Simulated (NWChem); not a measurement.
```json
[
 {"": "A", "SMILES": "[SnH3][OH]", "formula": "SnH4O", "geometry optimised at": "PBE0/def2-SVP"},
 {"": "B", "SMILES": "[I][Zn][I]", "formula": "ZnI2", "geometry optimised at": "PBE0/def2-SVP"},
 {"": "C", "SMILES": "[OH][SnH2][F]", "formula": "SnH3OF", "geometry optimised at": "PBE0/def2-SVP"},
 {"": "D", "SMILES": "[I][Be][I]", "formula": "BeI2", "geometry optimised at": "PBE0/def2-SVP"}
]
```

Rank by lowest singlet excitation energy, lowest first, as NWChem gives it at CAM-B3LYP/def2-SVPD, TDA; def2 core potentials past Kr. Flexible species stand in one conformer each, which need not be the lowest.

B (4.77 eV), D (5.64 eV), A (6.19 eV), C (6.58 eV)
